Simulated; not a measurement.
Species: Pu62+. Configuration: [Ar] 3d10 4s2 4p2.

Method: Dirac Kohn-Sham, PBEsol, spin-unpolarised, spherical densities, finite nucleus; open shells fill j = l - 1/2 first; Fermi nuclear charge, rms radius 5.8948 fm; computed with a radial shooting solver on a logarithmic mesh with Libxc functionals.

Energy parts (hartree):
part                       energy
total                 -26391.4083
kinetic                33370.6848
electron-nucleus      -63698.0625
Hartree                 4275.9792
exchange-correlation    -340.0098

Orbitals (lengths in bohr, moments of r in powers of bohr; <r^-3> diverges for s and p1/2):
\begin{tabular}{lrrrrrr}
orbital & occ. & eigenvalue (hartree) & <r^4> & <r^-3> & <r^2> & small-component weight \\ \hline
1s1/2 & 2 & -4617.758 & 1.751e-07 & - & 0.0002467 & 1.34e-01 \\
2s1/2 & 2 & -981.7024 & 0.00002328 & - & 0.003606 & 3.18e-02 \\
2p1/2 & 2 & -953.8717 & 0.00001317 & - & 0.002467 & 3.20e-02 \\
2p3/2 & 4 & -796.7601 & 0.00002569 & 38390 & 0.003619 & 2.68e-02 \\
3s1/2 & 2 & -346.0033 & 0.0007701 & - & 0.02262 & 1.13e-02 \\
3p1/2 & 2 & -333.5671 & 0.0006431 & - & 0.02017 & 1.13e-02 \\
3p3/2 & 4 & -295.6430 & 0.001017 & 10090 & 0.02568 & 9.83e-03 \\
3d3/2 & 4 & -276.4664 & 0.0006223 & 1804 & 0.01903 & 9.65e-03 \\
3d5/2 & 6 & -268.7237 & 0.0007079 & 1374 & 0.02047 & 9.30e-03 \\
4s1/2 & 2 & -169.8627 & 0.01053 & - & 0.08708 & 5.21e-03 \\
4p1/2 & 2 & -164.3465 & 0.01003 & - & 0.08422 & 5.14e-03 \\
4p3/2 & 0 & -151.1071 & 0.01399 & 3674 & 0.09993 & 4.67e-03 \\
4d3/2 & 0 & -142.8754 & 0.01210 & 662.1 & 0.09121 & 4.50e-03 \\
4d5/2 & 0 & -140.1264 & 0.01317 & 496.6 & 0.09536 & 4.39e-03 \\
5s1/2 & 0 & -100.7437 & 0.07823 & - & 0.2418 & 2.98e-03 \\
\end{tabular}

The highest occupied level is 4p1/2 at -4472.1 eV. For comparison, the ionisation energy in NIST's Atomic Spectra Database is 4496 eV (theoretical). In exact Kohn-Sham theory the highest level is minus the ionisation energy; the functional's error, spin-orbit coupling or QED terms that a run lacks, the filling of open shells and the uncertainty of a tabulated value can all part the two. Summed over all electrons, <r^2> = 0.7570 bohr^2, which gives a Langevin (diamagnetic) susceptibility term of -0.6 x 10^-6 cm^3/mol.

Beside tabulated values, note that spin-unpolarised runs miss the spin-polarisation part of the exchange energy of open shells.

Cost: the run behind this took 0.1 s (wall time) on one thread (processor not recorded).
